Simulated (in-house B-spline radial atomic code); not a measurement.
Successive ionisation energies of darmstadtium; each step leads to the configuration of the next row (after the last: [Ar] 3d7). NIST's values go from ground level to ground level; the uncertainty of those that are theory runs from under 0.1 % in few-electron ions to several per cent in heavy many-electron ones. Computed with a B-spline radial code for spherical atoms: non-relativistic Hartree-Fock, average of the configuration, point nuclei.

This level leaves out relativity, spin-orbit splitting included, which matters for heavy ions.

```tsv
ion	configuration	ionisation energy (eV)	tabulated value (eV)	tabulated kind	computed minus tabulated (eV)	highest orbital	largest mean radius (bohr)
Ds80+	[Ar] 3d10 4s2	6485.6	7640	tabulated theory	-1154	4s	0.25683
Ds81+	[Ar] 3d10 4s1	6580.2	7750	tabulated theory	-1170	4s	0.25602
Ds82+	[Ar] 3d10	?	?	tabulated theory	?	?	?
Ds83+	[Ar] 3d9	?	?	tabulated theory	?	?	?
Ds84+	[Ar] 3d8	12177.7	12140	tabulated theory	38	3d	0.1353
```

Problem. Fill in the row of Ds82+.

Solution. ionisation energy (eV): 11756.3; tabulated value (eV): 11730; computed minus tabulated (eV): 26; highest orbital: 3d; largest mean radius (bohr): 0.13619.

Problem. Fill in the row of Ds83+.

Solution. ionisation energy (eV): 11966.2; tabulated value (eV): 11930; computed minus tabulated (eV): 36; highest orbital: 3d; largest mean radius (bohr): 0.13575.

Problem. Where is the largest jump?

Solution. From Ds81+ to Ds82+, by a factor of 1.79 (6580.2 to 11756 eV); the highest orbital goes from 4s to 3d.

Cost: 6 timed runs behind this took 0.03 to 0.1 s of wall time each (median 0.04 s), on one thread (processor not recorded).
